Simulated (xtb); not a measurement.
F3Se (SMILES F[Se+](F)F), charge +1, singlet, at a GFN2-xTB geometry; GFN2-xTB with ALPB(water) run with xtb.

A correct input:

The xtb input:
```
$ xtb mol.xyz --gfn 2 --chrg 1 --uhf 0 --alpb water --json

# file mol.xyz
4

Se    -0.05851377     0.13707674     0.36084699
F     -1.11551873    -0.92793009    -0.36031193
F      0.03509549     1.14471031    -0.96107626
F      1.30147527    -0.73462567    -0.04181155
```

It converges to -16.93515 Eh.

Edit:
```diff
-$ xtb mol.xyz --gfn 2 --chrg 1 --uhf 0 --alpb water --json
+$ xtb mol.xyz --gfn 2 --chrg 1 --uhf 0 --alpb water --solvent --json
```

Question: Predict the outcome of the edited job.

Answer: An option is misspelt. The program ignores the option; the run is otherwise unchanged.

Edit:
```diff
 # file mol.xyz
-4
+5
```

Question: Predict the outcome of the edited job.

Answer: The first line of the XYZ file counts one atom too many. The program stops before any SCF cycle: `-1- Error: Atom number missmatch in xyz file`.

Edit:
```diff
 # file mol.xyz
-4
+5
 
 Se    -0.05851377     0.13707674     0.36084699
 F     -1.11551873    -0.92793009    -0.36031193
 F      0.03509549     1.14471031    -0.96107626
+F     0.03509549    1.14471031   -0.96107626
```

Question: What happens when this is run?

Answer: The line of atom 3 was pasted twice. The program stops before any SCF cycle: `-1- Found *very* short distance of  0.000E+00 for F3-F4`.

Edit:
```diff
-F      0.03509549     1.14471031    -0.96107626
+F     0,03509549    1.14471031   -0.96107626
```

Question: What happens when this is run?

Answer: A coordinate of atom 3 has a decimal comma. The run ends without an error, but the coordinate is silently misread, so the result belongs to a slightly different geometry: the three F atoms are no longer equivalent and the HOMO-LUMO gap is 6.37 eV instead of 6.43 eV. The energy happens to be nearly the same, 39.0 µEh from the correct input's -16.93515 Eh.
